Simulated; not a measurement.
1-butyl-3-methylimidazolium iodide (C8H15IN2). Total charge 0; triplet. Geometry PBE-D4/def2-SVP, that of the neutral singlet; atoms count from 1.

```xyz
26

C    -3.564   -0.713   -0.599
C    -2.069   -0.901   -0.857
C    -1.311   -1.432    0.363
C     0.185   -1.647    0.148
N     0.901   -0.424   -0.217
C     2.045   -0.368   -1.003
C     2.593    0.879   -0.845
N     1.780    1.579    0.036
C     2.102    2.831    0.695
C     0.823    0.729    0.506
H    -4.048   -1.670   -0.312
H    -4.089   -0.328   -1.496
H    -3.743    0.006    0.228
H    -1.917   -1.598   -1.711
H    -1.621    0.065   -1.180
H    -1.460   -0.767    1.243
H    -1.735   -2.411    0.675
H     0.656   -2.010    1.092
H     0.369   -2.381   -0.662
H     2.365   -1.214   -1.617
H     3.480    1.331   -1.297
H     1.209    3.484    0.740
H     2.898    3.348    0.131
H     2.438    2.600    1.732
H    -0.053    1.049    1.073
I     1.767   -0.040    3.134
```

In the def2 sets I takes a core potential; there is no spin–orbit coupling. At PBE0-D4/def2-TZVP a singlet of charge 0 lies 3.18 eV below the triplet at the same geometry.

Estimate the Mulliken populations from the PBE0/def2-TZVP orbitals of the program.


```tsv
atom	charge (e)	spin (α − β)
C1	-0.36	0.00
C2	-0.21	0.01
C3	-0.22	0.00
C4	-0.15	-0.01
N5	0.04	0.21
C6	-0.11	0.08
C7	-0.10	0.08
N8	0.03	0.20
C9	-0.30	-0.02
C10	-0.34	0.63
H11	0.12	0.00
H12	0.13	0.00
H13	0.12	0.00
H14	0.09	0.00
H15	0.12	0.00
H16	0.13	0.00
H17	0.11	0.00
H18	0.14	0.03
H19	0.11	0.00
H20	0.15	0.00
H21	0.16	0.00
H22	0.13	0.02
H23	0.13	0.00
H24	0.16	0.03
H25	0.17	0.01
I26	-0.24	0.75
```
Mulliken values depend strongly on the basis.

Where does the spin sit?

Summed by element: C 0.76, N 0.41, H 0.08, I 0.75, of 2 unpaired in all. Largest on single atoms: I26 0.75, C10 0.63, N5 0.21.

And the Mayer bond orders between heavy atoms (over 0.3)?

C1–C2 1.01 (1.53 Å); C2–C3 1.00 (1.53 Å); C3–C4 1.01 (1.53 Å); C4–N5 0.93 (1.46 Å); N5–C6 1.18 (1.39 Å); N5–C10 1.05 (1.36 Å); C6–C7 1.63 (1.37 Å); C7–N8 1.19 (1.39 Å); N8–C9 0.95 (1.45 Å); N8–C10 1.06 (1.36 Å).
